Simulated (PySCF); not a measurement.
Polarisability and C₆ of No⁶⁶⁺ (nobelium, charge +66)

[Kr], closed-shell 1S. All numbers are calculated (PySCF 2.14, the non-relativistic Hamiltonian (point nucleus), in an uncontracted even-tempered set (17 s from 11 bohr⁻², ratio 2.5; 11 p from 15 bohr⁻², ratio 2.5; 7 d from 26 bohr⁻², ratio 2.5; 4 f from 72 bohr⁻², ratio 2.7; 4 g from 110 bohr⁻², ratio 2.7)). Coupled (time-dependent) response in atomic units; α is the mean over directions.

```csv
method,mean α (bohr³),C₆ (like pair),S(−4)
UHF,0.01160,0.001486,7.104e-05
PBE0,0.01161,0.001485,7.168e-05
```

S(−4) is the Cauchy moment in α(ω) = α(0) + S(−4) ω² + …

α(iu) at UHF:

```
u (hartree)  α(iu) (bohr³)
          0        0.01160
       1.00        0.01153
       2.00        0.01132
       4.00        0.01057
       6.00       0.009532
       8.00       0.008405
       10.0       0.007325
       15.0       0.005180
       20.0       0.003809
       30.0       0.002398
       50.0       0.001422
```

For an ion, C₆ is the dispersion term alone; charge-induced terms of lower order in 1/R come first.

A non-relativistic calculation at this Z misses sizeable relativistic shifts. Spin-orbit coupling, which splits the p, d and f shells strongly at this Z, is absent.
